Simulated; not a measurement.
Values are calculated unless marked as measured or tabulated.
Question: Coulomb parameter of the 6d shell of the hassium ion Hs3+ in the model configuration [Rn] 5f14 6d4 7s1, as a second difference U = [E(n + 1) + E(n - 1) - 2 E(n)] / (1)^2 with all orbitals relaxed. "Bare": the charge of the atom changes with n. "Screened": the 7s shell takes up the change at fixed total charge, which measures U(6d,6d) + U(7s,7s) - 2 U(6d,7s). Level of theory: scalar-relativistic Kohn-Sham, PBEsol, spin-unpolarised, spherical densities, finite nucleus; Fermi nuclear charge, rms radius 5.97 fm (estimated from 0.836 A^(1/3) + 0.57 fm) (a radial shooting solver on a logarithmic mesh with Libxc functionals). Estimate both.

Answer: U(bare) = 11.445 eV, U(screened by 7s) = 0.477 eV, against the Slater integral F0(6d,6d) = 13.617 eV with frozen orbitals.

Time and hardware: 5 timed runs behind this took 0.14 to 0.15 s of wall time each (median 0.15 s), on one thread (processor not recorded).
